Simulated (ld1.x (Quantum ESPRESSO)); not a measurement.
# Varying the TM potential for zinc

Base potential:

Zn, norm-conserving Troullier–Martins (Kleinman–Bylander form), made with ld1.x (Quantum ESPRESSO) 7.5 (BLYP, fully relativistic). Core [Ne], reference 3s2 3p6 3d9 4s0 4p0 (charge +3). Waves: 3p (bound): rc 0.30 bohr; 3d (bound): rc 1.00 bohr; 3s (bound): rc 1.10 bohr. Local part: the s channel. Core correction: a·sin(br)/r model core, default radius (core density twice the valence density).

Open shells are filled in proportion to 2j + 1 (rel_dist='average').

All-electron outer shells of the reference configuration (BLYP, scalar-relativistic, ld1.x):

```csv
shell,level (eV),outermost node (bohr),outermost maximum (bohr)
2p,-1047.13,–,0.15
3s,-170.87,0.28,0.58
3p,-124.94,0.25,0.59
3d,-50.71,–,0.56
4s,-35.96,0.83,1.77
4p,-27.12,0.89,2.06
```

Cutoffs, loose and tight: the cutoffs (Ry, on a coarse ladder) from which the occupation-weighted sum of valence levels, in a spherical-Bessel basis at the reference potential, stays within 10 and 1 mRy of its value at 400 Ry. They do not see the model core or the augmentation charge, which bear on the density cutoff. Test errors are all-electron minus pseudo excitation energies from the reference, over the configurations 3s2 3p6 3d10 4s2 4p0; 3s2 3p6 3d10 4s1 4p0; 3s2 3p6 3d10 4s0 4p0; 3s2 3p6 3d8 4s0 4p0; 3s2 3p6 3d10 4s1.5 4p0; 3s2 3p6 3d10 4s0 4p2; 3s1 3p6 3d10 4s2 4p0. A dash means not determined; rows that change the core or the reference have their own tests. The largest error is taken over the tests solved by every variant that gives reliable tests at all: 3s1 3p6 3d10 4s2 4p0; 3s2 3p6 3d10 4s0 4p0; 3s2 3p6 3d10 4s1 4p0; 3s2 3p6 3d10 4s2 4p0; 3s2 3p6 3d8 4s0 4p0.

A true bound ghost makes a file unfit for plane-wave use even where its test errors are small: the radial tests pick states by their node count and pass the ghost by. Where a test does run into it, the solver fails or the error is huge.

Cutoffs are not given where the Bessel-basis levels miss the radial ones by over 6 mRy, ghosts where they miss by over 20 mRy; a channel whose overlap is not positive is not tested.

The default core radius of the base comes out at 0.31 bohr.

| change | outcome | cutoff, loose | cutoff, tight | bound ghosts | largest test error (meV) |
| --- | --- | --- | --- | --- | --- |
| base | generated | – | – | not determined | +3298 |
| wave 3d (bound): rc 1.00 bohr becomes 3d (bound): rc 1.50 bohr | generated | – | – | not determined | +3096 |
| wave 3p (bound): rc 0.30 bohr becomes 3p (bound): rc 0.24 bohr | failed: run_pseudo: Errors in PS-KS equation | – | – | – | – |
| functional PBEsol | generated | – | – | not determined | +3313 |
| type PAW; waves now 3s (bound): rcut 0.95, rcutus 1.10 bohr; 4s (bound): rcut 0.95, rcutus 1.10 bohr; 3p (bound): rc 0.30 bohr; 4p (bound): rc 0.30 bohr; 3d (bound): rcut 0.85, rcutus 1.00 bohr; 3d channel at -3.1 Ry: rcut 0.85, rcutus 1.00 bohr; local potential all-electron potential smoothed inside 0.70 bohr (lloc = -1); augmentation PSQ, inside the norm-conserving radii | failed: invmat: error in DGETRF | – | – | – | – |
| reference 3s2 3p6 3d10 4s1.5 4p0 | failed: run_pseudo: Errors in PS-KS equation | – | – | – | – |
| core correction a·sin(br)/r model core inside 0.26 bohr | failed: run_pseudo: Errors in PS-KS equation | – | – | – | – |
| core [Ar], valence charge 12; reference 3d10 4s1 4p1; waves now 4s (bound): rc 1.60 bohr; 4p (bound): rc 3.10 bohr; 3d (bound): rc 0.65 bohr; local potential the d channel; core correction Bessel-smoothed model core, default radius (core density twice the valence density) | generated, misses its reference levels by 0.22 eV | over 300 Ry | over 300 Ry | s, p3/2, p1/2 | -100 over the solved tests; 3 of 7 tests not solved or not reliable |

(1) What comes out with this change to the base: local potential the d channel?

(2) What comes out with this change to the base: wave 3s (bound): rc 1.10 bohr becomes 3s (bound): rc 1.16 bohr?

Results:

(1) outcome: generated, misses its reference levels by 0.24 eV; bound ghosts: not determined; largest test error (meV): +4325.

(2) outcome: generated; bound ghosts: not determined; largest test error (meV): +4085.

Timing: 10 timed runs behind this (4 unconverged or failed) lasted 0.63 to 24 s of wall time each (median 8 s), on one thread (processor not recorded).
